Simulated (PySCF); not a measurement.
**Correlation energy of N²⁺ (nitrogen, charge +2)**

[He] 2s1 2p2, high-spin 4P determinant (an excited configuration). Calculation: PySCF 2.14, in dyall-acv3z (15s9p4d2f, 76 functions); the non-relativistic Hamiltonian (point nucleus). Frozen: 1s2; 3 electrons correlated; the 13 highest virtual orbitals of each spin left out.

| level | correlation energy (mhartree) |
| --- | --- |
| CCSD | -16.24 |
| (T) | -0.04 |
| CCSD(T) | -16.28 |

Diagnostics: T1 = 0.0010, D1 = 0.0017, largest double amplitude 0.017.

Cost of the coupled-cluster step: roughly 4 core-seconds, for 3 correlated electrons.
